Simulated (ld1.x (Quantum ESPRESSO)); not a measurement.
**Configuration tests for einsteinium (TM)**

einsteinium, norm-conserving Troullier–Martins (Kleinman–Bylander form), made with ld1.x (Quantum ESPRESSO) 7.5 (revPBE, scalar-relativistic). Core [Rn], reference 5f11 6d0 7s2 7p0. Waves: 7s (bound): rc 2.95 bohr; 7p (bound, empty): rc 4.20 bohr; 6d (bound, empty): rc 3.85 bohr; 5f (bound): rc 1.10 bohr. Local part: all-electron potential smoothed inside 3.25 bohr (lloc = -1). Core correction: Bessel-smoothed model core, default radius (core density twice the valence density).

Energies are relative to the spin-unpolarised reference configuration 5f11 6d0 7s2 7p0; without spin polarisation the order of configurations can differ from experiment. Not all tests gave a result: 1 of 7 tests not solved or not reliable.

```csv
valence configuration,charge,ΔE all-electron (eV),error AE − PS (meV)
5f11 6d0 7s1 7p0,+1,6.554,-13
5f11 6d0 7s0 7p0,+2,18.892,-92
5f10 6d0 7s0 7p0,+3,45.173,-1162
5f11 6d1 7s0 7p0,+1,9.703,-28
5f11 6d0 7s1 7p1,0,3.265,-14
5f10 6d1 7s1 7p0,+1,13.115,-488
```

These tests converged, but a pseudo level misses the all-electron one widely, so the file describes the atom poorly there or has found another state: 5f10 6d0 7s0 7p0: empty 7p by 2.2 eV (a node warning on the way).

Cost: the run behind this needed 2.5 s of wall time on one thread (processor not recorded).
